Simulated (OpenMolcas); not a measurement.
Ni3+ (d7) in a complex was computed by CASSCF with the d shell active (OpenMolcas, ANO-RCC-VDZP on the metal). Its lowest spin-free states, and all those of the highest spin:

```tsv
2S+1	Degeneracy	E (cm-1)
4	2	0.0
2	1	275.1
4	1	1652
2	1	7872
4	1	11715
2	2	12763
4	2	19107
2	1	19357
2	2	19581
2	1	22749
2	2	23011
2	1	26377
4	2	32680
4	1	36200
4	1	37051
```

Question: Is the site octahedral, tetrahedral or cube-like, axial, or of lower symmetry?

Answer: The states with 2S+1 = 4 have orbital degeneracies 2, 1, 1, 2, 2, 1, 1. There are pairs but no triples, so the site is axial: not cubic, but with a proper or improper axis of order three or more. The run had Ni3+ with 6 ligands (cyanide (C-bound), fluoride on the axis) in tetragonal octahedral coordination (D4h) at 1.94 Å, the axial distance 1.870 Å. A charge of +0.5 e stands 2.6 Å behind each ligand. Ligand basis ANO-RCC-VDZP.

An orbital doublet at a regular site is open to a Jahn-Teller distortion, which this geometry leaves out. Without dynamic correlation the repulsion within the d shell is too large (B by tens of per cent), so at a given field states of lower spin stand too high. This shell can be high or low spin here, a state of another spin lies low, and with metal d orbitals alone active their balance is uncertain, so the ground spin may be wrong. The least metal-like active orbital is 75 % on the metal (Löwdin) and no ligand orbital is active, so the numbers are rough. Ligand-to-metal charge-transfer states are missing. With cyanide B can be far above the real value. With no ligand orbital active B as a rule stays too high, so bands that hang on it stand too high and its fall with covalency is understated. No π* orbital is active, which lowers the field, and the bond length is a model value, so 10Dq can be off either way by tens of per cent, and charge-transfer states below the high d-d states are missing. No measured value stands beside these numbers; the geometry is a model, was not optimised and need not be the one that this ion takes.

Run time: the OpenMolcas run behind this (11 atoms in its input) took 39 s of wall time on one thread of Arm Neoverse V1. Command: `OMP_NUM_THREADS=1 MOLCAS_MEM=2457 MOLCAS_PROJECT=a pymolcas a.inp > a.log`. The host was shared with other jobs.
